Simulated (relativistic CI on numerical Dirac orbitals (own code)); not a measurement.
Line list: Forbidden lines, Fl50+

Computed by Dirac-Coulomb-Breit CI, separate exchange-only KLI orbitals for each configuration, model QED, unscaled Slater integrals (own radial code, finite nucleus).

Configuration list (outside the closed core [Kr] 4d10): 4f14 5s2 5p2, 4f14 5s2 5p 5d, 4f14 5s 5p3, 4f14 5s2 5d2, 4f14 5p4, 4f14 5s2 5p 5f, 4f14 5s 5p2 5d, 4f14 5s2 5p 5g, 4f14 5s2 5f2, 4f14 5s 5p2 5f, 4f14 5p2 5d2, 4f12 5s2 5p4, 4f14 5s2 5d 5f, 4f14 5s 5p2 5g, 4f14 5s2 5p 6s, 4f14 5s2 5g2, 4f13 5s2 5p3, 4f14 5s 5p 5d2, 4f14 5p3 5d, 4f14 5s2 5d 6s, 4f13 5s 5p4, 4f14 5p2 5f2, 4f14 5s2 5d 5g, 4f14 5s2 5p 6p, 4f14 5s 5p 5d 5f, 4f14 5p3 5f, 4f14 5s2 5f 6s, 4f14 5p2 5g2, 4f14 5s 5p 5d 6s, 4f13 5s2 5p 5d2, 4f14 5p3 6s, 4f14 5s2 5f 5g, 4f13 5s 5p3 5d, 4f14 5s2 5p 6d, 4f14 5s 5p2 6s, 4f13 5s2 5p2 5d. Levels of other configurations are missing.

```csv
λ vac (Å),Lower,Upper,Type,A (s⁻¹),log gf
14.569,4f14 5s2 5p2 1D_2 [3],4f13 5s2 5p3 3G_3 [185],E2,1.08e+08,-4.62
14.644,4f14 5s2 5p2 3P_1 [2],4f13 5s2 5p3 3F_3 [177],E2,1.40e+08,-4.50
14.677,4f14 5s2 5p2 1D_2 [3],4f13 5s2 5p3 3P_0 [181],E2,3.70e+08,-4.92
14.683,4f14 5s2 5p2 1D_2 [3],4f13 5s2 5p3 3P_1 [180],E2,2.28e+08,-4.66
14.694,4f14 5s2 5p2 1D_2 [3],4f13 5s2 5p3 3G_4 [179],E2,1.87e+08,-4.26
14.730,4f14 5s2 5p2 3P_0 [1],4f13 5s2 5p3 3F_2 [38],E2,2.88e+08,-4.33
14.735,4f14 5s2 5p2 3P_1 [2],4f13 5s2 5p3 3G_3 [170],E2,6.90e+07,-4.80
14.737,4f14 5s2 5p2 3P_1 [2],4f13 5s2 5p3 5F_1 [169],E2,2.46e+08,-4.62
15.240,4f14 5s2 5p2 3P_1 [2],4f13 5s2 5p3 3D_3 [157],E2,7.13e+07,-4.76
15.293,4f14 5s2 5p2 1D_2 [3],4f13 5s2 5p3 3G_4 [158],E2,4.54e+07,-4.84
15.371,4f14 5s2 5p2 3P_1 [2],4f13 5s2 5p3 1D_2 [156],E2,2.31e+08,-4.39
15.388,4f14 5s2 5p2 3P_1 [2],4f13 5s2 5p3 1P_1 [154],E2,3.26e+08,-4.46
15.440,4f14 5s2 5p2 1D_2 [3],4f13 5s2 5p3 1D_2 [156],E2,6.34e+08,-3.95
15.443,4f14 5s2 5p2 1D_2 [3],4f13 5s2 5p3 1F_3 [155],E2,9.83e+08,-3.61
15.451,4f14 5s2 5p 5d 3F°_2 [6],4f13 5s2 5p2 5d 3P°_0 [303],E2,1.11e+09,-4.40
15.456,4f14 5s2 5p2 1D_2 [3],4f13 5s2 5p3 1P_1 [154],E2,2.96e+08,-4.50
15.460,4f14 5s2 5p2 3P_1 [2],4f13 5s2 5p3 3F_2 [150],E2,6.70e+08,-3.92
15.466,4f14 5s2 5p2 3P_1 [2],4f13 5s2 5p3 3F_3 [149],E2,9.91e+08,-3.60
15.467,4f14 5s2 5p2 1D_2 [3],4f13 5s2 5p3 3F_4 [152],E2,9.27e+08,-3.52
15.529,4f14 5s2 5p2 1D_2 [3],4f13 5s2 5p3 3F_2 [150],E2,9.32e+07,-4.77
15.530,4f14 5s2 5p2 3P_0 [1],4f13 5s2 5p3 3D_2 [31],E2,1.11e+09,-3.70
23.191,4f14 5s2 5p2 1D_2 [3],4f13 5s2 5p3 3G_4 [36],E2,9.89e+07,-4.14
40.171,4f14 5s2 5p2 3P_1 [2],4f14 5s2 5p2 3P_2 [12],M1,1.10e+08,-3.87
40.571,4f14 5s2 5p2 3P_0 [1],4f14 5s2 5p2 1D_2 [3],E2,6.55e+07,-4.09
40.643,4f14 5s2 5p2 1D_2 [3],4f14 5s2 5p2 3P_2 [12],M1,1.10e+08,-3.87
40.643,4f14 5s2 5p2 1D_2 [3],4f14 5s2 5p2 3P_2 [12],E2,1.16e+08,-3.84
40.698,4f13 5s2 5p3 3G_4 [36],4f13 5s2 5p3 3H_4 [173],M1,1.73e+08,-3.41
40.703,4f13 5s2 5p3 3G_5 [30],4f13 5s2 5p3 5F_5 [146],M1,1.51e+08,-3.38
41.052,4f14 5s2 5p2 3P_0 [1],4f14 5s2 5p2 3P_1 [2],M1,1.43e+08,-3.97
41.770,4f14 5s2 5p 5d 3F°_3 [9],4f14 5s2 5p 5d 3F°_4 [34],M1,1.08e+08,-3.59
```

Terms are leading LS components. Brackets give the number of a level in order of energy, since labels repeat. The list gives strong lines, with weight on those to low levels, among the lowest 400 of 3099 levels, so that lines to higher ones, which can be the strongest, are missing. Levels whose partners in the same complex of configurations lie outside the list can be far off, and so can their lines. Rates are taken at the computed energies, electric ones in the length gauge.

At this charge energies of transitions that change n are usually good to better than 1 %, and those within a shell (Δn = 0) to a few per cent.

LS names give the leading component of a level, which can be under half, so a name can repeat, a term be missing and a line seem to break the LS rules.

Run time: the calculation behind this needed 4.2 s of wall time on one thread (processor not recorded).
